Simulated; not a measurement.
Results of a calculation; reference values are marked as such.
Cf38+, configuration [Kr] 4d10 4f14.

Level of theory: Dirac Kohn-Sham, BLYP, spin-unpolarised, spherical densities, finite nucleus; Fermi nuclear charge, rms radius 5.84 fm (estimated from 0.836 A^(1/3) + 0.57 fm) (a radial shooting solver on a logarithmic mesh with Libxc functionals).

Energy parts (eV):
part                       energy
total                  -880056.92
kinetic                1120718.62
electron-nucleus      -2229504.70
Hartree                 242057.15
exchange-correlation    -13328.00

Orbitals (lengths in bohr, moments of r in powers of bohr):
orbital  occ.  eigenvalue (eV)      <r^2>
1s1/2       2        -136441.0  0.0002181
2s1/2       2        -27159.08   0.003174
2p1/2       2        -26332.87   0.002149
2p3/2       4        -21059.31   0.003304
3s1/2       2        -7917.999    0.02052
3p1/2       2        -7533.153    0.01826
3p3/2       4        -6292.325    0.02425
3d3/2       4        -5684.345    0.01801
3d5/2       6        -5441.402    0.01958
4s1/2       2        -2967.067    0.09205
4p1/2       2        -2788.000    0.09060
4p3/2       4        -2444.009     0.1145
4d3/2       4        -2159.909     0.1104
4d5/2       6        -2096.700     0.1174
4f5/2       6        -1724.803     0.1029
4f7/2       8        -1706.791     0.1059

The highest occupied level is 4f7/2 at -1706.8 eV. The density falls to 0.001 e/bohr^3 at r = 1.00 bohr. For comparison, the ionisation energy in NIST's Atomic Spectra Database is 1620 eV (theoretical). In exact Kohn-Sham theory the highest level is minus the ionisation energy, but local and semilocal functionals leave it too shallow, through self-interaction and a potential that decays too fast; potentials with the right tail come closer.

Cost: the run behind this took 0.11 s (wall time) on one thread (processor not recorded).
